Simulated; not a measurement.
All-electron atom: Db+ in [Rn] 5f12 6d4 7s2 (not the ground configuration). All-electron calculation, Dirac Kohn-Sham, PBEsol, spin-unpolarised, spherical densities, point nucleus; open shells fill j = l - 1/2 first. Program: a radial shooting solver on a logarithmic mesh with Libxc functionals.

Radial electron density D(r) = 4 pi r^2 rho(r):

```
   r/bohr * D(r) (the largest magnitude, 210, reaches the edge; | marks zero)
0.0007584 |         *
  0.00089 |           *
 0.001036 |             *
 0.001216 |               *
 0.001416 |                  *
 0.001661 |                     *
 0.001934 |                        *
 0.002269 |                            *
 0.002642 |                                *
   0.0031 |                                   *
 0.003609 |                                       *
 0.004235 |                                          *
 0.004931 |                                            *
 0.005786 |                                              *
 0.006736 |                                              *
 0.007905 |                                             *
 0.009203 |                                            *
   0.0108 |                                          *
  0.01257 |                                        *
  0.01475 |                                       *
  0.01718 |                                        *
  0.02016 |                                           *
  0.02346 |                                               *
  0.02754 |                                                   *
  0.03206 |                                                      *
  0.03762 |                                                     *
  0.04379 |                                                  *
  0.05139 |                                              *
  0.05983 |                                            *
  0.07021 |                                              *
  0.08174 |                                                   *
  0.09592 |                                                      *
   0.1117 |                                                    *
    0.131 |                                            *
   0.1525 |                                     *
    0.179 |                                    *
   0.2084 |                                       *
   0.2446 |                                         *
   0.2847 |                                   *
   0.3341 |                         *
    0.389 |                  *
   0.4565 |               *
   0.5314 |               *
   0.6236 |              *
    0.726 |           *
   0.8519 |        *
   0.9918 |      *
    1.164 |    *
    1.355 |   *
     1.59 | *
    1.851 | *
    2.172 |*
    2.529 |*
    2.968 *
    3.455 *
    4.054 *
     4.72 *
    5.539 *
    6.448 *
    7.566 *
    8.809 *
```

D(r) has 5 maxima, at r = 0.00658, 0.0342, 0.0982, 0.235, 0.519 bohr, and minima at 0.0149, 0.0603, 0.171, 0.483 bohr, inside which lie 2.18, 10.68, 30.38, 64.22 electrons.

Cost: the calculation behind this took 0.31 s (wall time) on one thread (processor not recorded).
